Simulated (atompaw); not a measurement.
**PBE PAW (atompaw) dataset for Ti (Z = 22), scalar-relativistic all-electron reference.**

The input file (atompaw 4.2.0.5):

```
Ti 22
GGA-PBE scalarrelativistic loggrid 1500 logderivrange -7 5 301
4 4 3 0 0 0
4 0 1.5
4 1 0
3 2 2
0 0 0
c
c
v
v
c
v
v
v
2
2.60 2.45 2.55 2.25
n
n
y
0.25
n
custom polynom2 7 10 vanderbiltortho sinc
bessel
1.25
2.60
1.85
2.60
2.60
2.60
PWSCFOUT
UPFDX 0.0125d0 UPFXMIN -7.d0 UPFZMESH 22.d0
END
```

Command:

```bash
atompaw < Ti.input > Ti.log
```

The program printed (summary file):

```
Completed calculations for Ti (AE)

 Exchange-correlation type: GGA, Perdew-Burke-Ernzerhof

 Radial integration grid is logarithmic
 r0 =   3.7230371E-04 h =   8.1906817E-03   n =      1500 rmax =   8.0000000E+01

 Scalar relativistic calculation

 AEatom converged in  28 iterations
   nz     =  22.00
   delta  =       8.022227760065E-17

 All Electron Orbital energies:
  n  l      occupancy      energy
  1  0      2.0000000E+00 -3.5811358E+02
  2  0      2.0000000E+00 -3.9716468E+01
  3  0      2.0000000E+00 -4.8577893E+00
  4  0      1.5000000E+00 -5.3780290E-01
  2  1      6.0000000E+00 -3.2905214E+01
  3  1      6.0000000E+00 -3.1109014E+00
  4  1      0.0000000E+00 -2.8872065E-01
  3  2      2.0000000E+00 -5.6217411E-01

 Total energy
   Total                    :    -1706.91305009643361

 ---
 Completed calculations for Ti (SC)

 Exchange-correlation type: GGA, Perdew-Burke-Ernzerhof

 Radial integration grid is logarithmic
 r0 =   3.7230371E-04 h =   8.1906817E-03   n =      1500 rmax =   8.0000000E+01

 Scalar relativistic calculation

 SCatom converged in   3 iterations
   nz     =  22.00
   delta  =       3.577095586128E-18

 Valence Electron Orbital energies:
  n  l      occupancy      energy
   3  0      2.0000000E+00 -4.8577893E+00
   4  0      1.5000000E+00 -5.3780290E-01
   3  1      6.0000000E+00 -3.1109014E+00
   4  1      0.0000000E+00 -2.8872065E-01
   3  2      2.0000000E+00 -5.6217411E-01

 Total energy
   Total                    :    -1706.91305010051065
   Valence                  :     -182.99038578000130

 PAW parameters:
       lmax =            2
         rc =    2.6069567129388846
        irc =         1082
   rc_shape =    2.4616708612179115
    rc_vloc =    2.5645930434247739
    rc_core =    2.2680503935077647
   Vloc: truncated form - Vps(r)=A.sin(qr)/r for r<rc
   Projector type: improved polynomial pseudization + Vanderbilt ortho.
   Sinc^2 compensation charge shape zeroed at   2.4617E+00

 Number of basis functions     6
 No.   n  nodes  l      Energy         Cp coeff         Occ
  1    3    2    0   -0.4857789E+01 -0.2544913E+00  0.2000000E+01
  2    4    3    0   -0.5378029E+00  0.6901436E+01  0.1500000E+01
  3    3    1    1   -0.3110901E+01 -0.5897359E+00  0.6000000E+01
  4    4    2    1   -0.2887207E+00  0.2487600E+02  0.0000000E+00
  5    3    0    2   -0.5621741E+00  0.1605102E+02  0.2000000E+01
  6  999    1    2    0.2500000E+00 -0.1138921E+02  0.0000000E+00

 Eigenvalues of overlap operator (in the basis of projectors):
    1        3.62607575E-01
    2        1.19608545E+00
    3        4.38812054E+00
    4        2.60007565E+01
    5        2.24284278E+02
    6        7.41008384E+03

 Orbital leakage outside PAW augmentation regions
   orb  is_core?  %out_of_sphere
   1 0    T          -0.00
   2 0    T           0.00
   3 0    F           0.16
   4 0    F          71.09
   2 1    T           0.00
   3 1    F           0.61
   4 1    F          87.34
   3 2    F          12.18

 Summary of PAW energies
   Total valence energy     :   -182.99040661747478
   Smooth energy            :     21.68662491519139
   One center               :   -204.67703153266618
   Smooth kinetic           :     19.51103514549079
   Vloc energy              :      8.51089600430324
   Smooth exch-corr         :     -7.85874256590069
   One-center xc            :    -75.82546168682455
```

The run took about 1.5 s on one core of a shared server CPU.
